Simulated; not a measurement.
All-electron atom: Fe IV in [Ar] 3d5. Calculated with a radial shooting solver on a logarithmic mesh with Libxc functionals: Dirac Kohn-Sham, PBE, spin-unpolarised, spherical densities, point nucleus; open shells fill j = l - 1/2 first.

Unscreened Slater integrals over Kohn-Sham orbitals (cm^-1). Large and small components are both included.

integral          value
F0(3d5/2,3d5/2)  204090
F2(3d5/2,3d5/2)   95309
F4(3d5/2,3d5/2)   59467
F0(3d5/2,3d3/2)  204460
F2(3d5/2,3d3/2)   95469
G2(3d5/2,3d3/2)   95393
G4(3d5/2,3d3/2)   59521
F0(3d5/2,3p3/2)  217270
F2(3d5/2,3p3/2)  103380
G1(3d5/2,3p3/2)  127950
G3(3d5/2,3p3/2)   77816
F0(3d5/2,3p1/2)  218310
G3(3d5/2,3p1/2)   78149
F0(3d3/2,3d3/2)  204830
F2(3d3/2,3d3/2)   95631
F0(3d3/2,3p3/2)  217680
F2(3d3/2,3p3/2)  103570
G1(3d3/2,3p3/2)  128120
G3(3d3/2,3p3/2)   77925
F0(3d3/2,3p1/2)  218730
G1(3d3/2,3p1/2)  128890
F0(3p3/2,3p3/2)  233840
F2(3p3/2,3p3/2)  117210
F0(3p3/2,3p1/2)  235050
G2(3p3/2,3p1/2)  117720
F0(3p1/2,3p1/2)  236270

Run time: the run behind this took 0.12 s of wall time on one thread (processor not recorded).
